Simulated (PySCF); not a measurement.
Isomers of C7H12N2, from PySCF 2.14.0, PBE0-D3(BJ)/def2-SVP geometry optimisation, gas phase. One conformer each, no zero-point energy, no frequencies.

Question: Which is lower in electronic energy at this level?
A. `[CH2:1]=[CH:2][N:3]1[CH2:4][CH2:5][CH2:6][N:7]1[CH:8]=[CH2:9]` with C1–C2–N3–C4 -23°, C6–N7–C8–C9 138°, C2–N3–C4–C5 -145°, N3–C4–C5–C6 23°, C4–C5–C6–N7 -37°, C5–C6–N7–C8 -91°: A = 2177, B = 1554, C = 1113 MHz, dipole 2.46 D
B. `[H]/[N:9]=[CH:8]/[CH2:7]/[CH:6]=[C:4](\[CH2:3][N:2]=[CH2:1])[CH3:5]` with C1–N2–C3–C4 124°, N2–C3–C4–C5 61°, C4–C6–C7–C8 80°, C6–C7–C8–N9 -116°: A = 1865, B = 1382, C = 877.7 MHz, dipole 1.58 D

Answer: B. That is `[H]/N=C/C/C=C(/C)CN=C`, 5.4 kcal/mol below the other.

```
               SMILES                                                        mapped SMILES      E (Eh)  relative (kcal/mol)  relative (kJ/mol)  dipole (D)
[H]/N=C/C/C=C(/C)CN=C  [H]/[N:9]=[CH:8]/[CH2:7]/[CH:6]=[C:4](\[CH2:3][N:2]=[CH2:1])[CH3:5]  -382.68374                  0.0                0.0        1.58
        C=CN1CCCN1C=C        [CH2:1]=[CH:2][N:3]1[CH2:4][CH2:5][CH2:6][N:7]1[CH:8]=[CH2:9]  -382.67507                  5.4               22.8        2.46
```

As drawn, the lower has a C=N bond and an N–H bond, which the higher lacks; the higher has an N–N linkage, which the lower lacks.

Time and hardware: of two timed runs behind this (PBE0-D3(BJ)/def2-SVP geometry optimisation; inputs of 21 atoms), the shorter needed 1.8 min of wall time and the longer 2.9 min, on one thread of Intel Xeon 6975P-C (where recorded). Some hosts were shared with other jobs.
